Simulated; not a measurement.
Species: neutral darmstadtium. Configuration: [Rn] 5f14 6d7 7s1 7d2 (a chosen configuration; the ground configuration is not known). Method: scalar-relativistic Kohn-Sham, LDA (Slater exchange, Perdew-Zunger correlation), spin-polarised, spherical densities, finite nucleus; open shells are filled with parallel spins first (spin-orbit coupling, left out, can overturn this in heavy ions); Fermi nuclear charge, rms radius 6.05 fm (estimated from 0.836 A^(1/3) + 0.57 fm); computed with a radial shooting solver on a logarithmic mesh with Libxc functionals.

X-ray form factor f0, the Fourier transform of the density (f0(0) = 110):

sin(theta)/lambda (1/angstrom)  f0 (electrons)
0.05                                   107.582
0.1                                    103.714
0.15                                    99.344
0.2                                     94.354
0.25                                    89.207
0.3                                     84.233
0.4                                     75.255
0.5                                     67.624
0.6                                     61.166
0.8                                     51.023
1                                       43.615
1.25                                    36.912
1.5                                     31.882
2                                       24.077

The calculation behind this took 0.38 s on one thread (processor not recorded).
